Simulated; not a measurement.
The structure below was handed to an optimiser as a first guess. Al(Me)(OH) (intended: SMILES [CH3][Al][OH]), torsions set: O6-Al1-C2-H3 = 180 deg.

```xyz
7

Al     0.6859    -0.8105     0.0669
C     -0.0351     0.9177    -0.7537
H      0.5798     1.2408    -1.5970
H     -0.0680     1.7435    -0.0386
H     -1.0523     0.7686    -1.1251
O      0.1134    -1.6894     1.3486
H     -0.2238    -2.1707     2.0987
```
Charge 0, spin multiplicity 2.

Question: What does the optimisation end at, by PBE0/def2-TZVP, unrestricted as run?

Answer: After 16 energy evaluations the energy has fallen by 0.242 eV and the intended bonds are there. The end point (C1, close to Cs): very flat minimum (lowest mode 20 cm⁻¹; its symmetry is not resolved). The set torsions now read 176°.

Final geometry:
```xyz
7

Al     0.6649    -0.8178     0.0564
C     -0.0093     0.8499    -0.7358
H      0.6056     1.2102    -1.5617
H     -0.0521     1.6234     0.0374
H     -1.0279     0.6867    -1.1027
O     -0.2024    -1.3763     1.4163
H      0.0212    -2.1761     1.8899
```

At the end point <S²> = 0.75. Bonds are judged by distance (1.2 times the sum of covalent radii, 1.32 for bridging hydrogen, 1.5 where pieces are held stiffly; atoms across a flat four-ring of two O, N, S or halogen bridges, and doubly bridged s-block atoms, are not joined).

The first relaxation and Hessian took about 4 core-minutes (a rough figure).
